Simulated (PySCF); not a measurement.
Species: C4H6S2Si.
Cartesian coordinates in Å at the PBE0-D3(BJ)/def2-SVP level; atoms count from 1:
```
atom  x, y, z in Å
Si1    2.739    1.116   -0.099
S2     1.496   -0.215    1.047
C3    -0.022   -0.246    0.157
C4    -1.148   -0.926    0.562
C5    -2.229   -0.783   -0.350
C6    -1.919   -0.002   -1.430
S7    -0.297    0.565   -1.347
H8     2.150    2.484   -0.177
H9     2.972    0.597   -1.478
H10    4.008    1.127    0.680
H11   -1.190   -1.505    1.485
H12   -3.208   -1.244   -0.209
H13   -2.549    0.276   -2.274
```

Theory: TDDFT wB97X-D/def2-SVPD, vertical, gas phase, core orbitals frozen in the response (PySCF 2.14.0, density-fitted response routines).

Transition dipole moments from the ground state, in atomic units and in the frame of the coordinates above (overall signs are arbitrary), for the states with f of 0.002 or more among the lowest 10:

```json
{"state": "S1", "E (hartree)": "0.1776", "μx": "-0.097", "μy": "-0.093", "μz": "-0.122"}
{"state": "S2", "E (hartree)": "0.1846", "μx": "1.165", "μy": "0.090", "μz": "0.574"}
{"state": "S4", "E (hartree)": "0.2152", "μx": "0.352", "μy": "0.318", "μz": "-0.300"}
{"state": "S5", "E (hartree)": "0.2194", "μx": "0.055", "μy": "-0.123", "μz": "-0.125"}
{"state": "S6", "E (hartree)": "0.2222", "μx": "0.056", "μy": "-0.189", "μz": "-0.092"}
{"state": "S9", "E (hartree)": "0.2526", "μx": "0.824", "μy": "0.588", "μz": "-0.437"}
{"state": "S10", "E (hartree)": "0.2590", "μx": "0.036", "μy": "-0.074", "μz": "0.069"}
```

Question: Work out the oscillator strengths.

Answer: f = (2/3) ΔE |μ|² with ΔE in hartree (27.2114 eV).

| state | \|μ\|² (au) | \|μ\| (D) | f |
| --- | --- | --- | --- |
| S1 | 0.033 | 0.46 | 0.004 |
| S2 | 1.694 | 3.31 | 0.209 |
| S4 | 0.315 | 1.43 | 0.045 |
| S5 | 0.034 | 0.47 | 0.005 |
| S6 | 0.047 | 0.55 | 0.007 |
| S9 | 1.215 | 2.80 | 0.205 |
| S10 | 0.012 | 0.27 | 0.002 |

Question: Which bond between heavy atoms lies closest to the direction of the S2 transition dipole?

Answer: S2–C3, at 5° from it; next C4–C5 at 17°.

Question: What angle do the transition dipoles of S2 and S4 make?

Answer: |cos θ| = |μa·μb| / (|μa| |μb|) = 0.36, so θ ≈ 69° (taken between 0 and 90°, since the signs are arbitrary).

Question: How is the summed strength of these states shared among x, y and z?

Answer: (2/3) Σ ΔE μα² gives 0.301 for x, 0.083 for y and 0.092 for z, 0.476 in all.

All these states lie below the vertical ionisation energy of 8.04 eV (ΔSCF).

One conformer stands for the species.

Timing: the TDDFT wB97X-D/def2-SVPD run behind this (13 atoms in its input) took 68 s (wall time) on one thread (processor not recorded).
